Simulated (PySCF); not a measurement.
Screening by computed properties: pick the candidate that meets the target.

Species are written as SMILES; each is one conformer at its optimised geometry, gas phase, non-relativistic unless stated. Electronic properties by PySCF.

Dipoles, sizes and rotational constants follow the conformer. The torsions of the flexible species, by atom-mapped SMILES:
- `[CH3:1][C@@H:2]([CH2:3][CH:4]([Cl:5])[Cl:6])[C@H:7]([F:8])[SiH3:9]`: C1–C2–C3–C4 -157°, C2–C3–C4–Cl5 64°, C1–C2–C7–F8 180°
- `[CH3:1][O:2][SiH2:3][O:4][CH2:5][C:6](=[O:7])[SiH3:8]`: C1–O2–Si3–O4 -176°, O2–Si3–O4–C5 -55°, Si3–O4–C5–C6 176°, O4–C5–C6–O7 180°
- `[CH3:1][C@@H:2]([CH2:3][CH:4]([Cl:5])[Cl:6])[C@@H:7]([F:8])[SiH3:9]`: C1–C2–C3–C4 179°, C2–C3–C4–Cl5 55°, C1–C2–C7–F8 -71°
- `[CH:1]#[C:2][c:3]1[n:4][n:5][n:6]([CH2:7][CH3:8])[c:9]1[CH3:10]`: N5–N6–C7–C8 92°
- `[CH3:1][CH2:2][C@:3]([CH3:4])([CH2:5][F:6])[SiH:7]([Cl:8])[Cl:9]`: C1–C2–C3–C4 51°, C2–C3–C5–F6 -66°, C2–C3–Si7–Cl8 178°
- `[CH3:1][N:2]([CH3:3])[P@+:4]([CH3:5])([NH2:6])[C:7]([F:8])=[C:9]([F:10])[F:11]`: C1–N2–P4–C5 -29°, N2–P4–C7–F8 118°, H–N6–P4–N2 58°, H–N6–P4–N2 -157°

(1) Wanted: dipole moment below 2.3 D (PBE0/pcSseg-1) and HOMO–LUMO gap above 6.2 eV (PBE0/pcSseg-1), at GFN2-xTB geometries. Which candidate meets both?
A. `C[C@@H](CC(Cl)Cl)[C@H](F)[SiH3]`
B. `C(Cl)(Cl)C[C@H](C)[C@@H](F)[SiH3]`
C. `c1ccc2[nH]nnc2c1`
D. `C#CC1=C(C)N(CC)N=N1`
E. `CO[SiH2]OCC(=O)[SiH3]`
F. `CC[C@](C)(CF)[SiH](Cl)Cl`

(2) Wanted: smallest rotational constant above 0.6 GHz (GFN2-xTB) and HOMO energy above -10 eV (PBE0/pcSseg-1), at GFN2-xTB geometries. Which candidate meets both?
A. `CO[SiH2]OCC(=O)[SiH3]`
B. `c1ccc2[nH]nnc2c1`
C. `C[C@@H](CC(Cl)Cl)[C@H](F)[SiH3]`
D. `CN(C)[P@+](C)(N)C(F)=C(F)F`

Answers

(1) B. Computed values:
| species | dipole moment | HOMO–LUMO gap |
| --- | --- | --- |
| C(Cl)(Cl)C[C@H](C)[C@@H](F)[SiH3] | 2.21 D | 8.49 eV |
| CC[C@](C)(CF)[SiH](Cl)Cl | 2.39 D | 8.88 eV |
| C[C@@H](CC(Cl)Cl)[C@H](F)[SiH3] | 3.47 D | 8.78 eV |
| c1ccc2[nH]nnc2c1 | 4.05 D | 5.90 eV |
| CO[SiH2]OCC(=O)[SiH3] | 4.51 D | 5.65 eV |
| C#CC1=C(C)N(CC)N=N1 | 5.48 D | 6.54 eV |

(2) B. Computed values:
| species | smallest rotational constant | HOMO energy |
| --- | --- | --- |
| C[C@@H](CC(Cl)Cl)[C@H](F)[SiH3] | 0.447 GHz | -8.48 eV |
| CO[SiH2]OCC(=O)[SiH3] | 0.568 GHz | -6.83 eV |
| CN(C)[P@+](C)(N)C(F)=C(F)F | 0.661 GHz | -11.74 eV |
| c1ccc2[nH]nnc2c1 | 1.199 GHz | -7.21 eV |

Cost: 7 timed runs behind this (PBE0/pcSseg-1 NMR shielding; inputs of 14 to 22 atoms) took 23 s to 2.6 min of wall time each (median 87 s), on one thread of various Arm Neoverse and Intel Xeon processors (where recorded). Some hosts were shared with other jobs.
